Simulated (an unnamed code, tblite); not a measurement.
Cost and result up the ladder for SiHMe2(SiMe3) (C5H16Si2) (23 atoms). Total charge 0; singlet. Geometry: r2SCAN-D4/def2-SVP.

Cartesian coordinates in Å:
```
Si -0.8314 -1.1999 0.0094
H -0.3208 -2.4893 0.5938
C -2.3920 -0.6958 0.9551
H -3.1754 -1.4673 0.8712
H -2.8049 0.2467 0.5581
H -2.1828 -0.5455 2.0267
C -1.2583 -1.5026 -1.8100
H -0.3764 -1.8380 -2.3797
H -1.6343 -0.5810 -2.2848
H -2.0380 -2.2755 -1.9131
Si 0.8303 0.4560 0.2075
C 2.3757 -0.0488 -0.7587
C 0.1677 2.0831 -0.4981
C 1.2854 0.7141 2.0248
H 3.1588 0.7246 -0.6778
H 2.1540 -0.1878 -1.8298
H 2.7973 -0.9939 -0.3789
H -0.1047 1.9821 -1.5618
H -0.7282 2.4249 0.0462
H 0.9273 2.8803 -0.4231
H 0.4110 1.0263 2.6195
H 1.6834 -0.2100 2.4750
H 2.0561 1.4972 2.1285
```

The unnamed code on 4 threads of Arm Neoverse V2 on a shared host; xTB runs through tblite. Times are rough, summed over both states, and most runs start from the orbitals of an earlier one. PBE0-D4/def2-TZVP serves as the yardstick here, not as an exact answer. The other state is a doublet.

The xTB rows come from tblite.

Raw xTB energies of ions are shifted by several eV.

| level | functions | wall time | vertical IE (eV) | difference from PBE0-D4/def2-TZVP (eV) |
| --- | --- | --- | --- | --- |
| GFN2-xTB | 54 | – | 11.73 | 2.99 |
| GFN1-xTB | 70 | – | 12.71 | 3.97 |
| PBE-D4/def2-TZVP | 325 | 13 s | 8.51 | -0.23 |
| HF/def2-TZVP (with forces) | 325 | 23 s | 8.24 | -0.50 |
| PBE0-D4/def2-TZVP | 325 | 27 s | 8.74 | 0.00 |
